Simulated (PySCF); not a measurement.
RuCp(CO)2(eta1-allyl), `C=C[CH2][Ru+]1234(<-[C-]#[O+])(<-[C-]#[O+])<-[cH]5[cH]->1[cH]->2[cH-]->3[cH]->45` (singlet state). Computed with PySCF 2.14.0, PBE0-D3(BJ)/def2-SVP geometry optimisation, gas phase, def2 core potentials past Kr.

```
atom  x, y, z in Å
Ru1    0.2057    0.5440    0.2600
C2     0.1013    1.7237    2.1967
C3     1.1750    0.8053    2.2876
C4     0.6360   -0.5238    2.2032
C5    -0.7752   -0.4064    2.0759
C6    -1.1144    0.9717    2.0537
H7     0.1818    2.8086    2.2398
H8     2.2268    1.0594    2.4108
H9     1.1974   -1.4539    2.2672
H10   -1.4752   -1.2347    1.9776
H11   -2.1193    1.3836    1.9805
C12    1.7332    0.2333   -0.7386
O13    2.7050    0.0420   -1.3179
C14   -0.3684    1.8244   -0.9472
O15   -0.7282    2.6496   -1.6616
C16   -0.7845   -0.9625   -0.9031
C17   -0.6108   -0.8792   -2.3694
C18    0.1440   -1.6883   -3.1223
H19   -1.8480   -0.8534   -0.6373
H20   -0.4200   -1.9294   -0.5226
H21   -1.1439   -0.0604   -2.8715
H22    0.7055   -2.5191   -2.6813
H23    0.2335   -1.5448   -4.2020
```

(1) Which two atoms are farthest apart?

(2) Where is the centre of mass (commonest isotopes), and what is the radius of gyration?

(3) Work out the bond lengths Ru1–C3, Ru1–C5, Ru1–C12, Ru1–C14, Ru1–C16, C2–C6, C14–O15, C18–H22 in Å.

(4) How far apart are these pairs, which share no bond: C2···H19, H7···C17, H9···O13, H11···C17?

(5) What is the repulsion energy of the bare nuclei, Σ ZA·ZB/RAB?

(6) What are the angles C2–Ru1–C14, C3–Ru1–C16, C2–Ru1–C3, C5–C6–H11?

(7) Give the dihedral angles C2–Ru1–C16–H20, H7–C2–C3–Ru1, C2–Ru1–C6–H11, H7–C2–C6–C5, C16–Ru1–C2–H7, H10–C5–C6–Ru1.

Answers

(1) H7···H23, 7.78 Å; the next longest distance is 7.38 Å.

(2) Mass 263.972 u; centre at (0.196, 0.406, 0.044) Å; Rg = √(Σ m r²/M) = 2.081 Å. As Ia + Ib + Ic = 2 Σ m r², the three principal moments sum to 2285.9 u·Å².

(3) For Ru1–C3 the difference vector is (0.9693, 0.2613, 2.0276) Å, of length 2.2625 Å. Ru1–C3 2.263; Ru1–C5 2.272; Ru1–C12 1.851; Ru1–C14 1.851; Ru1–C16 2.145; C2–C6 1.437; C14–O15 1.149; C18–H22 1.095 Å.

(4) C2···H19 4.298 Å (3 bonds apart); H7···C17 5.956 Å (4 bonds apart); H9···O13 4.167 Å (4 bonds apart); H11···C17 5.130 Å (4 bonds apart).

(5) 1399.98 Eh over 253 pairs, with full nuclear charges and distances in bohr; the largest single term is 75.47 Eh (Ru1 with C14, or a pair equal to it).

(6) From the scalar product of the two bond vectors; for C2–Ru1–C14 it is -0.7676 Å² over 2.2701 × 1.8510 Å², cos θ = -0.1827. C2–Ru1–C14 100.5°; C3–Ru1–C16 139.9°; C2–Ru1–C3 36.4°; C5–C6–H11 126.1°.

(7) C2–Ru1–C16–H20 -85° (synclinal); H7–C2–C3–Ru1 -118° (anticlinal); C2–Ru1–C6–H11 122° (anticlinal); H7–C2–C6–C5 -179° (antiperiplanar); C16–Ru1–C2–H7 -129° (anticlinal); H10–C5–C6–Ru1 -116° (anticlinal). Dihedral signs follow IUPAC: positive where, seen along the central bond, the front bond turns clockwise onto the rear one.

Whether it is a minimum is left open (no frequencies).

The PBE0-D3(BJ)/def2-SVP geometry optimisation behind this (23 atoms in its input) took 13 min (wall time) on 2 threads of AMD EPYC 7571, with a peak memory of 1.9 GiB. The host was shared, so the time is rough.
